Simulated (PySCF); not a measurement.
Intended: BeF₂, charge -1, doublet, at a GFN2-xTB geometry (such geometries of metal compounds can be far from the true shape) (a state made from the parent by changing its charge; the spin is typed, not shown lowest), CAMB3LYP/6-31+G*, TDA (PySCF).

Here is a job for PySCF.
```python
from pyscf import gto, scf, dft, tdscf

mol = gto.M(
    atom='''
Be    0.16083742   -0.61394482    0.36901490
F     1.18939795    0.12779708   -0.63035450
F    -1.26088124    0.14506728    0.46634788
''',
    basis='sto-3g',
    charge=-1,
    spin=1,
    verbose=4,
)

mf = dft.UKS(mol)
mf.xc = 'camb3lyp'
mf.kernel()
td = mf.TDA()
td.nstates = 5
td.kernel()
td.analyze()
```

It wrote (shortened):

```
PySCF version 2.14.0

[INPUT] verbose = 4
[INPUT] num. atoms = 3
[INPUT] num. electrons = 23
[INPUT] charge = -1
[INPUT] spin (= nelec alpha-beta = 2S) = 1
[INPUT] symmetry False subgroup None
[INPUT] Mole.unit = angstrom
[INPUT] Symbol           X                Y                Z      unit          X                Y                Z       unit  Magmom
[...]
nuclear repulsion = 39.5645457919054
number of shells = 9
number of NR pGTOs = 45
number of NR cGTOs = 15
basis = sto-3g
ecp = {}

******** <class 'pyscf.dft.uks.UKS'> ********
method = UKS
initial guess = minao
damping factor = 0
level_shift factor = 0
DIIS = <class 'pyscf.scf.diis.CDIIS'>
diis_start_cycle = 1
diis_space = 8
diis_damp = 0
SCF conv_tol = 1e-09
SCF conv_tol_grad = None
SCF max_cycles = 50
direct_scf = True
direct_scf_tol = 1e-13
number electrons alpha = 12  beta = 11
XC library pyscf.dft.libxc version 7.1.2
    S. Lehtola, C. Steigemann, M. J. T. Oliveira, and M. A. L. Marques,  SoftwareX 7, 1–5 (2018)
XC functionals = camb3lyp
    T. Yanai, D. P. Tew, and N. C. Handy,  Chem. Phys. Lett. 393, 51 (2004)
radial grids:
    Treutler-Ahlrichs [JCP 102, 346 (1995); DOI:10.1063/1.469408] (M4) radial grids

becke partition: Becke, JCP 88, 2547 (1988); DOI:10.1063/1.454033
pruning grids: <function nwchem_prune>
grids dens level: 3
symmetrized grids: False
atomic radii adjust function: <function treutler_atomic_radii_adjust>
small_rho_cutoff = 0
Set gradient conv threshold to 3.16228e-05
tot grids = 42248
init E= -211.043723911665

cycle= 1 E= -211.024091053953  delta_E= 0.0196  |g|= 0.359  |ddm|= 1.49
cycle= 2 E= -210.96400531524  delta_E= 0.0601  |g|= 0.541  |ddm|=  1.3
cycle= 3 E= -211.175207224975  delta_E= -0.211  |g|= 0.0232  |ddm|= 0.652
cycle= 4 E= -211.17637580928  delta_E= -0.00117  |g|= 0.00676  |ddm|= 0.0922
cycle= 5 E= -211.176472958794  delta_E= -9.71e-05  |g|= 0.00179  |ddm|= 0.027
cycle= 6 E= -211.176481842437  delta_E= -8.88e-06  |g|= 0.000397  |ddm|= 0.00884
cycle= 7 E= -211.176482164041  delta_E= -3.22e-07  |g|= 5.42e-05  |ddm|= 0.00161
cycle= 8 E= -211.176482169886  delta_E= -5.85e-09  |g|= 4.23e-05  |ddm|= 0.000191
cycle= 9 E= -211.176482172021  delta_E= -2.14e-09  |g|= 8.79e-06  |ddm|= 8.58e-05
cycle= 10 E= -211.176482172238  delta_E= -2.17e-10  |g|= 1.04e-06  |ddm|= 3.81e-05
Extra cycle  E= -211.17648217224  delta_E= -2.39e-12  |g|= 4.49e-07  |ddm|= 3.05e-06
converged SCF energy = -211.17648217224  <S^2> = 0.75230529  2S+1 = 2.002304

******** <class 'pyscf.tdscf.uks.TDA'> for <class 'pyscf.dft.uks.UKS'> ********
nstates = 5
deg_eia_thresh = 1.000e-03
wfnsym = None
conv_tol = 1e-05
eigh lindep = 1e-12
eigh level_shift = 0
eigh max_cycle = 100

Excitation energies (eV)
[3.39569892 5.27786517 5.32586208 6.13998039 6.3419566 ]

** Excitation energies and oscillator strengths **
Excited State   1:      3.39570 eV    365.12 nm  f=0.0343
      12a ->   13a      0.99257
Excited State   2:      5.27787 eV    234.91 nm  f=0.0004
      11a ->   13a      0.13137
      11b ->   12b      0.98198
Excited State   3:      5.32586 eV    232.80 nm  f=0.0000
      10b ->   12b      0.99196
Excited State   4:      6.13998 eV    201.93 nm  f=0.0368
       8a ->   13a     -0.28284
      12a ->   15a      0.10313
       9b ->   12b     -0.93435
      11b ->   15b      0.10225
Excited State   5:      6.34196 eV    195.50 nm  f=0.0025
      11a ->   13a      0.79157
       7b ->   12b     -0.42094
      10b ->   13b      0.42820

** Transition electric dipole moments (AU) **
state          X           Y           Z        Dip. S.      Osc.
  1         0.2216      0.3523      0.4895      0.4128      0.0343
  2        -0.0518      0.0004      0.0232      0.0032      0.0004
  3         0.0000     -0.0000     -0.0000      0.0000      0.0000
  4         0.1084     -0.4137      0.2486      0.2447      0.0368
  5         0.1160     -0.0009     -0.0519      0.0162      0.0025

** Transition velocity dipole moments (imaginary part, AU) **
state          X           Y           Z        Dip. S.      Osc.
  1         0.0191      0.0303      0.0422      0.0031      0.0164
  2         0.0583     -0.0004     -0.0261      0.0041      0.0140
  3        -0.0000      0.0000      0.0000      0.0000      0.0000
  4         0.0067     -0.0256      0.0154      0.0009      0.0028
  5        -0.0444      0.0003      0.0199      0.0024      0.0068

** Transition magnetic dipole moments (imaginary part, AU) **
state          X           Y           Z
  1         0.8021     -0.0057     -0.3590
  2        -0.1064     -0.1691     -0.2350
  3        -0.0184      0.0703     -0.0422
  4        -0.0000      0.0000     -0.0000
  5         0.1268      0.2016      0.2801
```

Find the mistake and give the fix.

A minimal basis was used for excited states. The run ends without an error and gives excitation energies of 3.40, 5.28, 5.33, 6.14, 6.34 eV, where the intended input gives 2.34, 2.71, 2.84, 3.32, 4.33 eV. Even these are not bound excited states: the extra electron is only weakly bound (HOMO at −0.025 hartree in 6-31+G*), so all five lie above the detachment threshold and depend on the diffuse functions used. Mend: 6-31+G*.
```diff
 ''',
-    basis='sto-3g',
+    basis='6-31+g*',
     charge=-1,
```
